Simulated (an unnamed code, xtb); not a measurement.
One start relaxed at several levels (xtb for GFN2-xTB, else the unnamed code in def2-TZVP; the unnamed code runs restricted): SiCl(OH)3, start shape: tetrahedral.

```xyz
8

Si     0.1018     0.0771     0.3182
Cl     0.7529     1.4575     1.7711
O     -0.1657     0.9093    -1.1989
H      0.0123     1.8627    -1.1806
O     -1.3926    -0.6661     0.8477
H     -1.9911    -0.9369     0.1339
O      1.3226    -1.1588     0.0988
H      1.3598    -1.5449    -0.7903
```
Charge 0, spin multiplicity 1.

The start has about Cs symmetry, which a relaxation tends to keep; saddle points are then followed down their imaginary modes, and whether a run stops on one can hang on numerical noise. Bonds are judged by distance (1.2 times the sum of covalent radii, 1.32 for bridging hydrogen, 1.5 where pieces are held stiffly; atoms across a flat four-ring of two O, N, S or halogen bridges, and doubly bridged s-block atoms, are not joined).

| level | first stationary point | lowering from it (kcal/mol) | final structure | point group | Cl–Si bonds (Å) | O–Si bonds (Å) | O–H bonds (Å) | lowest mode (cm⁻¹) | rough cost (core-s, shared machine) |
|---|---|---|---|---|---|---|---|---|---|
| GFN2-xTB | saddle of order 2, 238i, 73i cm⁻¹ | 3.3 | same bonds, tetrahedral | C3 | 2.027 | 1.615 | 0.953 | 170 | - |
| PBE | first-order saddle, 100i cm⁻¹ | 1.0 | same bonds, tetrahedral | C3 | 2.078 | 1.638 | 0.970 | 128 | 300 |
| PBE0 | first-order saddle, 100i cm⁻¹ | 1.1 | same bonds, tetrahedral | C3 | 2.060 | 1.620 | 0.958 | 130 | 500 |
